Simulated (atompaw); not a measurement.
**PBE PAW (atompaw) dataset for gold (Au), scalar-relativistic all-electron reference.**

atompaw 4.2.0.5 input, output lines left out:

```
Au 79
GGA-PBE scalarrelativistic loggrid 2001 logderivrange -11 5 401
6 6 5 4 0 0
6 0 0
6 1 0
5 2 9.5
0 0 0
c
c
c
c
v
v
c
c
c
v
v
c
c
v
v
3
1.90 1.50 1.55 1.10
n
n
y
1.9
n
y
-3.3
n
modrrkj vanderbiltortho besselshape
4 -0.5 ultrasoft
1.30
1.90
1.60
1.85
1.65
1.65
1.00
1.00
```

All-electron outer shells of the reference configuration (PBE, scalar-relativistic, ld1.x):

| shell | level (eV) | outermost node (bohr) | outermost maximum (bohr) |
| --- | --- | --- | --- |
| 4p | -561.27 | 0.22 | 0.40 |
| 4d | -340.76 | 0.20 | 0.41 |
| 5s | -123.23 | 0.48 | 0.84 |
| 4f | -95.98 | – | 0.37 |
| 5p | -74.62 | 0.52 | 0.96 |
| 5d | -21.15 | 0.56 | 1.21 |
| 6s | -17.85 | 1.11 | 2.18 |
| 6p | -10.50 | 1.30 | 2.84 |

Question: Does the generator finish with these settings?

Answer: Yes, a potential is produced.

Question: Estimate the cutoffs (Ry, on a coarse ladder) from which the occupation-weighted sum of valence levels, in a spherical-Bessel basis at the reference potential, stays within 10 and 1 mRy of its value at 400 Ry.

Answer: 200 Ry and over 300 Ry.

Question: What does a ghost test show?

Answer: No extra level below or beside the all-electron valence levels (s, p, d, f tested).

Question: Is the overlap operator S = 1 + Σ q|β⟩⟨β| positive definite (Bessel basis up to 400 Ry)?

Answer: Yes: its lowest eigenvalue is 0.61 (s channel).

Question: Which valence shell sets the plane-wave cutoff?

Answer: 4f: its level needs 200 Ry to come within 1 mRy, against 45 Ry for 5p.

The atompaw run behind this needed 13 s of wall time on one thread (processor not recorded).
